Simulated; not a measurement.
Input (CCSD(T)/def2-SVPD):

Input:
```yaml
crystal:
  periodic: [false, false, false]
  atoms:
    - {symbol: In, position_ang: [0.00000000, -0.00000000, 0.00000000]}
    - {symbol: F, position_ang: [-1.65023762, -1.00267583, 0.05747087]}
    - {symbol: F, position_ang: [0.02001512, 1.78584197, -0.73641957]}
    - {symbol: F, position_ang: [1.63022250, -0.78316614, 0.67894870]}
basis:
  gaussian:
    orbitals: def2-SVPD
magnetization: {spin_polarized: true, initial_magnetization: 2}
correlation: {method: ccsd_t, electrons: outside_noble_gas}
```

Output:

```
Functional definition: HF
integrals: 0.23 GiB planned
1089 factors; integrals over basis functions are off by at most 2.4e-4 eV
mean field: 0.53 GiB planned
mean field evaluation 1: about -13252.0116 eV, gradient 2.4e1 eV
mean field evaluation 2: about -13252.1292 eV, gradient 2.4e1 eV
mean field evaluation 4: about -13254.4798 eV, gradient 2.3e0 eV
mean field evaluation 8: about -13254.6231 eV, gradient 1.4e0 eV
mean field evaluation 16: about -13255.7353 eV, gradient 3.2e0 eV
mean field evaluation 32: about -13254.5090 eV, gradient 1.4e0 eV
mean field evaluation 64: about -13254.5564 eV, gradient 4.6e-5 eV
mean field evaluation 96: about -13255.1843 eV, gradient 4.8e-1 eV
mean field evaluation 128: about -13256.3532 eV, gradient 9.0e-6 eV
mean field evaluation 160: about -13252.3923 eV, gradient 1.6e-3 eV
mean field evaluation 192: about -13252.1928 eV, gradient 2.8e-1 eV
mean field evaluation 224: about -13255.8025 eV, gradient 9.8e-1 eV
mean field evaluation 256: about -13256.4101 eV, gradient 3.6e-1 eV
mean field evaluation 288: about -13254.4432 eV, gradient 1.6e1 eV
mean field evaluation 320: about -13256.4194 eV, gradient 6.2e-2 eV
mean field evaluation 352: about -13256.3531 eV, gradient 4.2e-2 eV
mean field evaluation 384: about -13256.3981 eV, gradient 2.5e0 eV
mean field evaluation 416: about -13255.7523 eV, gradient 3.0e-1 eV
mean field evaluation 448: about -13252.3904 eV, gradient 1.2e-1 eV
mean field evaluation 480: about -13252.5851 eV, gradient 4.6e-4 eV
mean field evaluation 512: about -13252.1947 eV, gradient 5.2e-2 eV
mean field evaluation 544: about -13252.0951 eV, gradient 3.6e-3 eV
mean field evaluation 576: about -13249.3980 eV, gradient 1.9e-1 eV
mean field evaluation 608: about -13254.2015 eV, gradient 4.0e-1 eV
mean field evaluation 640: about -13251.0006 eV, gradient 8.0e-1 eV
mean field evaluation 672: about -13249.4470 eV, gradient 7.0e-1 eV
mean field evaluation 704: about -13249.7253 eV, gradient 1.2e0 eV
mean field evaluation 736: about -13250.6425 eV, gradient 1.4e-2 eV
mean field evaluation 768: about -13254.5661 eV, gradient 6.4e-1 eV
mean field evaluation 800: about -13253.8299 eV, gradient 1.1e-3 eV
mean field evaluation 832: about -13254.6480 eV, gradient 1.3e-3 eV
mean field evaluation 864: about -13253.2790 eV, gradient 3.5e-1 eV
mean field evaluation 896: about -13252.2983 eV, gradient 1.4e0 eV
mean field evaluation 928: about -13254.2835 eV, gradient 8.9e-3 eV
mean field evaluation 960: about -13251.7173 eV, gradient 6.8e-3 eV
mean field evaluation 992: about -13251.0102 eV, gradient 1.1e-1 eV
mean field evaluation 1024: about -13256.0480 eV, gradient 4.5e0 eV
mean field evaluation 1056: about -13254.2157 eV, gradient 1.3e0 eV
mean field evaluation 1088: about -13254.2332 eV, gradient 7.6e-1 eV
mean field evaluation 1120: about -13255.7533 eV, gradient 5.8e-3 eV
mean field evaluation 1152: about -13255.3380 eV, gradient 1.3e-1 eV
mean field evaluation 1184: about -13251.8570 eV, gradient 4.9e0 eV
mean field evaluation 1216: about -13253.9401 eV, gradient 5.7e0 eV
mean field evaluation 1248: about -13250.3772 eV, gradient 2.2e1 eV
mean field evaluation 1280: about -13253.1152 eV, gradient 2.3e-2 eV
mean field evaluation 1312: about -13252.1190 eV, gradient 5.8e-1 eV
mean field evaluation 1344: about -13251.0137 eV, gradient 7.8e-3 eV
mean field evaluation 1376: about -13250.0258 eV, gradient 2.5e0 eV
mean field evaluation 1408: about -13249.9448 eV, gradient 4.7e-2 eV
mean field evaluation 1440: about -13248.8096 eV, gradient 7.9e0 eV
mean field evaluation 1472: about -13250.0773 eV, gradient 2.5e0 eV
mean field evaluation 1504: about -13250.6415 eV, gradient 1.2e-1 eV
mean field evaluation 1536: about -13249.7831 eV, gradient 7.8e-3 eV
mean field evaluation 1568: about -13255.3046 eV, gradient 5.6e-1 eV
mean field evaluation 1600: about -13254.8246 eV, gradient 1.3e0 eV
mean field evaluation 1632: about -13254.5690 eV, gradient 8.8e-3 eV
mean field evaluation 1664: about -13252.9576 eV, gradient 8.1e-1 eV
mean field evaluation 1696: about -13250.0235 eV, gradient 2.2e1 eV
mean field evaluation 1728: about -13252.3923 eV, gradient 7.0e-3 eV
mean field evaluation 1760: about -13253.4169 eV, gradient 7.1e-1 eV
mean field evaluation 1792: about -13251.0287 eV, gradient 3.9e-1 eV
mean field evaluation 1824: about -13249.7831 eV, gradient 1.0e-3 eV
mean field evaluation 1856: about -13251.8728 eV, gradient 1.4e1 eV
mean field evaluation 1888: about -13254.8753 eV, gradient 7.1e0 eV
mean field evaluation 1920: about -13251.8552 eV, gradient 2.2e1 eV
mean field evaluation 1952: about -13253.4327 eV, gradient 1.4e-3 eV
mean field evaluation 1984: about -13253.0833 eV, gradient 1.0e0 eV
mean field evaluation 2016: about -13254.2054 eV, gradient 1.0e-3 eV
mean field evaluation 2048: about -13254.5690 eV, gradient 1.5e-2 eV
mean field evaluation 2080: about -13254.5994 eV, gradient 1.1e0 eV
mean field evaluation 2112: about -13254.2050 eV, gradient 1.3e-1 eV
mean field evaluation 2144: about -13254.2463 eV, gradient 1.9e-2 eV
mean field evaluation 2176: about -13250.3754 eV, gradient 3.8e0 eV
mean field evaluation 2208: about -13251.6764 eV, gradient 3.1e-1 eV
mean field evaluation 2240: about -13256.3668 eV, gradient 1.2e0 eV
mean field evaluation 2272: about -13255.7448 eV, gradient 6.2e-1 eV
mean field evaluation 2304: about -13255.3385 eV, gradient 1.5e-1 eV
mean field evaluation 2336: about -13254.2077 eV, gradient 1.4e-4 eV
mean field evaluation 2368: about -13254.2054 eV, gradient 1.3e-2 eV
mean field evaluation 2400: about -13250.6396 eV, gradient 2.6e-1 eV
mean field evaluation 2432: about -13252.5677 eV, gradient 1.2e0 eV
mean field evaluation 2464: about -13255.5903 eV, gradient 6.7e-1 eV
mean field evaluation 2496: about -13252.0421 eV, gradient 6.4e-1 eV
mean field -13256.41959426 eV, -487.1644345651 hartree, gradient 2.3e-6 eV, S^2 2.009824; 35 other end points of the search recorded, 0 dependent functions left out
determinant -13256.41959426 eV, -487.1644345651 hartree, with singles and doubles -13273.12609178 eV, -487.7783870249 hartree
determinant -13256.35321716 eV, -487.1619952517 hartree, with singles and doubles -13273.03760073 eV, -487.7751350388 hartree
determinant -13255.75329619 eV, -487.1399485629 hartree, with singles and doubles -13272.64151098 eV, -487.7605790091 hartree
determinant -13255.34128769 eV, -487.1248075297 hartree, with singles and doubles -13272.98641583 eV, -487.7732540285 hartree
determinant -13254.64798684 eV, -487.0993291932 hartree, with singles and doubles -13272.84985591 eV, -487.7682355439 hartree
determinant -13254.56906875 eV, -487.0964290069 hartree, with singles and doubles -13272.92772203 eV, -487.7710970711 hartree
determinant -13254.55641284 eV, -487.0959639110 hartree, with singles and doubles -13272.94289085 eV, -487.7716545148 hartree
determinant -13254.28350276 eV, -487.0859346503 hartree, with singles and doubles -13270.98628673 eV, -487.6997506397 hartree
determinant -13254.24633758 eV, -487.0845688552 hartree, with singles and doubles -13272.53402265 eV, -487.7566288858 hartree
determinant -13254.20771694 eV, -487.0831495728 hartree, with singles and doubles -13270.92727517 eV, -487.6975820048 hartree
determinant -13254.20540009 eV, -487.0830644302 hartree, with singles and doubles -13272.57057959 eV, -487.7579723285 hartree
determinant -13253.82989618 eV, -487.0692649161 hartree, with singles and doubles -13272.61706926 eV, -487.7596807924 hartree
determinant -13253.43268706 eV, -487.0546677500 hartree, with singles and doubles -13270.34385073 eV, -487.6761415522 hartree
determinant -13253.31478818 eV, -487.0503350463 hartree, with singles and doubles -13271.74726855 eV, -487.7277162057 hartree
determinant -13253.26675245 eV, -487.0485697656 hartree, with singles and doubles -13272.15098923 eV, -487.7425526673 hartree
determinant -13253.11517675 eV, -487.0429994614 hartree, with singles and doubles -13270.76133109 eV, -487.6914836723 hartree
determinant -13252.58510442 eV, -487.0235196625 hartree, with singles and doubles -13270.76082088 eV, -487.6914649225 hartree
determinant -13252.39231492 eV, -487.0164347792 hartree, with singles and doubles -13270.67340901 eV, -487.6882525956 hartree
determinant -13252.19485886 eV, -487.0091784027 hartree, with singles and doubles -13270.50849422 eV, -487.6821920889 hartree
determinant -13256.41959426 eV, -487.1644345651 hartree, with singles and doubles -13273.15673455 eV, -487.7795131259 hartree
determinant -13256.35321716 eV, -487.1619952517 hartree, with singles and doubles -13273.06418628 eV, -487.7761120396 hartree
determinant -13255.75329619 eV, -487.1399485629 hartree, with singles and doubles -13272.67155275 eV, -487.7616830238 hartree
determinant -13255.34128769 eV, -487.1248075297 hartree, with singles and doubles -13273.00361800 eV, -487.7738861964 hartree
determinant -13256.41959426 eV, -487.1644345651 hartree, with singles and doubles -13273.17765680 eV, -487.7802820045 hartree
determinant -13256.35321716 eV, -487.1619952517 hartree, with singles and doubles -13273.06966535 eV, -487.7763133917 hartree
determinant -13255.75329619 eV, -487.1399485629 hartree, with singles and doubles -13272.80520569 eV, -487.7665946787 hartree
determinant -13255.34128769 eV, -487.1248075297 hartree, with singles and doubles -13273.04497917 eV, -487.7754061917 hartree
determinant -13254.64798684 eV, -487.0993291932 hartree, with singles and doubles -13272.84290904 eV, -487.7679802513 hartree
determinant -13254.56906875 eV, -487.0964290069 hartree, with singles and doubles -13272.93964290 eV, -487.7715351551 hartree
determinant -13254.55641284 eV, -487.0959639110 hartree, with singles and doubles -13272.94048735 eV, -487.7715661880 hartree
determinant -13253.82989618 eV, -487.0692649161 hartree, with singles and doubles -13272.61110795 eV, -487.7594617182 hartree
12 core orbitals not correlated, not the lowest: weight in the atoms' cores, before any rotation towards them, 0.938 or more for the frozen orbitals, at most 0.035 for the correlated occupied ones
reference -13254.55641284 eV, -487.0959639110 hartree; 13, 11 occupied and 76, 78 virtual orbitals, 1089 factors
second order -18.25539457 eV of doubles, -0.00000000 eV of singles
coupled cluster: 0.62 GiB planned
coupled cluster: 0.82 GiB planned
cycle   1  -16.98578053 eV  change    -2.6e0 eV  update   9.4e-2
cycle   2  -17.67253436 eV  change   -6.9e-1 eV  update   5.5e-2
cycle   3  -18.38764484 eV  change   -7.2e-1 eV  update   3.7e-2
cycle   4  -18.32987146 eV  change    5.8e-2 eV  update   1.3e-2
cycle   5  -18.38647748 eV  change   -5.7e-2 eV  update   6.9e-3
cycle   6  -18.36836894 eV  change    1.8e-2 eV  update   4.1e-3
cycle   7  -18.38054592 eV  change   -1.2e-2 eV  update   2.9e-3
cycle   8  -18.38462802 eV  change   -4.1e-3 eV  update   2.1e-3
cycle   9  -18.38063171 eV  change    4.0e-3 eV  update   1.2e-3
cycle  10  -18.38523825 eV  change   -4.6e-3 eV  update   6.3e-4
cycle  11  -18.38407586 eV  change    1.2e-3 eV  update   2.9e-4
cycle  12  -18.38402660 eV  change    4.9e-5 eV  update   1.3e-4
cycle  13  -18.38412982 eV  change   -1.0e-4 eV  update   7.4e-5
cycle  14  -18.38410727 eV  change    2.3e-5 eV  update   5.4e-5
cycle  15  -18.38408554 eV  change    2.2e-5 eV  update   4.4e-5
cycle  16  -18.38406822 eV  change    1.7e-5 eV  update   3.8e-5
cycle  17  -18.38405285 eV  change    1.5e-5 eV  update   3.0e-5
cycle  18  -18.38405746 eV  change   -4.6e-6 eV  update   2.0e-5
cycle  19  -18.38408382 eV  change   -2.6e-5 eV  update   1.1e-5
cycle  20  -18.38408871 eV  change   -4.9e-6 eV  update   5.6e-6
cycle  21  -18.38408300 eV  change    5.7e-6 eV  update   3.1e-6
perturbative correction -0.65801931 eV, -0.0241817636 hartree
WARN: these amplitudes may be one of several solutions (largest doubles amplitude 0.09, level shift 13.77 eV)
Total energy: -13273.59851516 eV, -487.7957482638 hartree
```

This state (charge 0, triplet) is run at the relaxed geometry of the species with charge 0 and multiplicity 1, and is a spin state other than that species' own.

The program attaches cautions to this result: other roots. The unrestricted Hartree–Fock reference used (−13254.556 eV) is a saddle point, not the lowest determinant found (−13256.420 eV, a minimum). CCSD(T) on that lowest determinant gives −13273.587 eV, against −13273.599 eV here.
